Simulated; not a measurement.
`[CH3][Al]([NH2])[AlH2]` + HCl → `[CH3][Al]([NH2])[Cl]` + `[AlH3]` at 700 K and 1 bar (cleavage of the Al–Al bond).

Computed with an electronic-structure code on PBE0-D4/def2-TZVP structures; ΔE is electronic, products minus reactants. CCSD(T)/CBS is the MP2 limit (def2-TZVPP, def2-QZVPP) plus CCSD(T) − MP2 in def2-TZVPP, frozen cores. This one scheme is used for every species. One conformer a species, not always the lowest.

```
                 species  CCSD(T)/CBS energy (Eh)  H − E (kJ/mol)  S (J/(mol·K))
`[CH3][Al]([NH2])[AlH2]`               -581.02251           284.6          518.1
                     HCl               -460.38127            38.4          211.8
  `[CH3][Al]([NH2])[Cl]`               -797.68797           237.0          448.7
                `[AlH3]`               -243.78045            80.2          251.4
```

H − E and S are ideal-gas, rigid-rotor, harmonic terms from PBE0-D4/def2-TZVP, for one conformer and one mirror image of each species. 1 Eh = 2625.50 kJ/mol, R = 8.31446 J/(mol·K).

Problem. By hand: ΔE, ΔH, ΔS and ΔG.

Solution. ΔE = (-797.68797) + (-243.78045) − (-581.02251) − (-460.38127) = -0.06464 Eh = -169.7 kJ/mol. Δ(H − E) = 237.0 + 80.2 − 284.6 − 38.4 = -5.8, so ΔH = -175.5 kJ/mol. ΔS = 448.7 + 251.4 − 518.1 − 211.8 = -29.8 J/(mol·K). ΔG = -175.5 − 700 × (-29.8)/1000 = -154.6 kJ/mol.

Problem. By hand: the equilibrium constant, and the temperature at which ΔG would vanish if ΔH and ΔS stayed fixed.

Solution. log₁₀ K = −ΔG/(RT ln 10) = 11.5. ΔG = 0 at ΔH/ΔS = 5889 K, far beyond where these terms or the molecules hold.

ΔH outweighs TΔS. A doubt of 5 kJ/mol in ΔE shifts log₁₀ K by 0.4 here. Other conformers and mirror images would add mixing entropy, several J/(mol·K) or more a flexible species. Modes under 60 cm⁻¹, often nearly free rotors, make the harmonic entropy too high. These are equilibria of isolated gas molecules and say nothing of rates. Largest T1 diagnostic: 0.011 (customary marks: 0.02 for closed shells, 0.045 for open ones).

Wall-clock times of runs on species here (2 to 11 atoms): PBE0-D4/def2-TZVPP single point (4 runs), 0.2 to 3.6 s each; CCSD(T)/def2-QZVPP single point (2 runs), 0.95 to 4.9 s each; PBE0-D4/def2-TZVP relaxation (4 runs), 0.65 to 50 s each; MP2/def2-QZVPP single point (2 runs), 21 to 25 s each; CCSD(T)/def2-TZVPP single point (4 runs), 0.25 s to 6.6 min each; PBE0-D4/def2-TZVP vibrational analysis (4 runs), 1.5 s to 2.6 min each. They ran on 2 threads of Arm Neoverse V2 (where recorded). Some hosts were shared, so the times are rough. The program was a development build.
